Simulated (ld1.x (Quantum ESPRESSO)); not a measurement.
# Ra (Z = 88), TM: configuration errors across variants

ld1.x (Quantum ESPRESSO) 7.5 input, shortened:

```
&input
   title='Ra', zed=88., rel=1, dft='PZ', iswitch=3,
   config='[Rn] 6d0 7s1.75 7p0.25'
 /
 &inputp
   pseudotype=2, tm=.true., lloc=0,
   nlcc=.true., rcore=2.95
 /
3
7P  2  1   0.25   0.00  3.50  3.50  0.0
6D  3  2   0.00   0.00  4.20  4.20  0.0
7S  1  0   1.75   0.00  2.90  2.90  0.0
 &test
   configts(1)='6d0 7s1.75 7p0.25'
 /
```

All-electron excitation energies from the reference (eV): (1) 6d0 7s2 7p0 -0.595; (2) 6d0 7s1 7p0 5.051; (3) 6d0 7s1.5 7p0 1.660; (4) 6d0 7s1 7p1 1.850; (5) 6d0 7s0 7p1 8.236; (6) 6d0 7s0 7p2 4.482; (7) 6d0.5 7s1.5 7p0 0.404; (8) 6d0 7s1.75 7p0.25 spin -0.018; (9) 6d0 7s1 7p0 spin 4.914.

Spin tests fill each open shell by Hund’s rule, majority spin first.

Tests that are not counted but printed errors over 1 eV. “local potential the d channel”: 6d0 7s2 7p0 (solver errors, printed error -9.5 eV); 6d0.5 7s1.5 7p0 (pseudo-atom not self-consistent, printed error -1.3 eV). “local potential the p channel”: 6d0 7s1 7p1 (solver errors, printed error -8.6 eV); 6d0 7s0 7p2 (solver errors, printed error -11.1 eV).

3 further variants failed, have other tests or another functional or relativity, and are left out.

A true bound ghost makes a file unfit for plane-wave use even where its test errors are small: the radial tests pick states by their node count and pass the ghost by. Where a test does run into it, the solver fails or the error is huge.

Errors AE − PS in meV (a dash: test not solved or not reliable):

```tsv
change	(1)	(2)	(3)	(4)	(5)	(6)	(7)	(8)	(9)	bound ghosts
base	0.0	+0.1	+0.4	-1.9	-33	-20	-2.6	+0.3	-2.9	p
local potential the d channel	–	-53	-15	+0.3	+188	+50	–	+0.2	-48	p, s
wave 7s (bound): rc 2.90 bohr becomes 7s (bound): rc 3.86 bohr	-0.3	-9.6	-1.3	-3.5	-23	-20	-5.0	+0.1	-12	p
wave 7p (bound): rc 3.50 bohr becomes 7p (bound): rc 3.48 bohr	0.0	+0.1	+0.4	-1.9	-33	-20	-2.6	+0.3	-2.9	p
all radii but the core radius scaled by about 1.04 (s 3.02, p 3.64, d 4.36 bohr)	-0.1	-3.0	0.0	-2.4	-29	-19	-2.9	+0.2	-7.3	p
wave 6d (bound): rc 4.20 bohr becomes 6d (bound): rc 6.40 bohr	0.0	+0.1	+0.4	-1.9	-33	-20	+2.8	+0.3	-2.9	p
core correction a·sin(br)/r model core inside 2.66 bohr	-0.1	0.0	+0.4	-2.1	-34	-21	-3.6	+0.2	-4.9	p
local potential the p channel	-0.5	-15	-1.8	–	+202	–	-4.1	+0.3	-16	s
all radii but the core radius scaled by about 1.18 (s 3.42, p 4.12, d 4.96 bohr)	-0.4	-7.9	-0.7	-4.5	-26	-26	-4.5	+0.2	-11	none
```

**Question.** Give the same row for: wave 6d (bound): rc 4.20 bohr becomes 6d (bound): rc 4.24 bohr.

**Answer.** 0.0, +0.1, +0.4, -1.9, -33, -20, -2.5, +0.3, -2.9; bound ghosts: p.

Time and hardware: 10 timed runs behind this needed 1.9 to 2.8 s of wall time each (median 1.9 s), on one thread (processor not recorded).
